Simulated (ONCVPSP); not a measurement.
## LDA (Perdew-Zunger) ONCV dataset for Rn (Z = 86), scalar-relativistic all-electron reference.

radon (Rn), optimised norm-conserving Vanderbilt (ONCV), made with ONCVPSP 4.0.1 (LDA (Perdew-Zunger), scalar-relativistic). Core [Kr] 4d10 4f14, reference 5s2 5p6 5d10 6s2 6p4 (charge +2). Waves: 5s+6s: rc 1.40 bohr, ncon 3, nbas 7, qcut 10 1/bohr, 2 projectors; 5p+6p: rc 1.10 bohr, ncon 4, nbas 9, qcut 12.7 1/bohr, 2 projectors; 5d: rc 1.80 bohr, ncon 3, nbas 8, qcut 6.8 1/bohr, 2 projectors, debl 2.1 Ha. Local part: polynomial inside 1.05 bohr (lpopt 3, dvloc0 0 Ha). Core correction: Teter function, fcfact 3.5, rcfact 1.7.

In the d channel the program set the typed energies aside and used -2.433, 0.250 Ha.

(1) Estimate the cutoffs (Ha) at which the residual kinetic energy of the hardest occupied pseudo-wave falls to 1 and 0.1 mHa per electron.

(2) Does the potential have ghost states?

(3) Tests: 5s2 5p6 5d10 6s2 6p6; 5s2 5p6 5d10 6s2 6p5; 5s2 5p6 5d10 6s2 6p3; 5s2 5p6 5d10 6s1 6p6. Which has the largest error in its energy relative to the reference configuration, and how large is it?

## Answers

(1) 61 Ha and 69 Ha.

(2) No bound ghost flagged; GHOST(+) flagged for s at 280.5 eV.

(3) 5s2 5p6 5d10 6s2 6p3, with -15 meV (all-electron minus pseudo) on +29.99 eV.

Run time: the ONCVPSP run behind this took 3.2 s on one thread (processor not recorded).
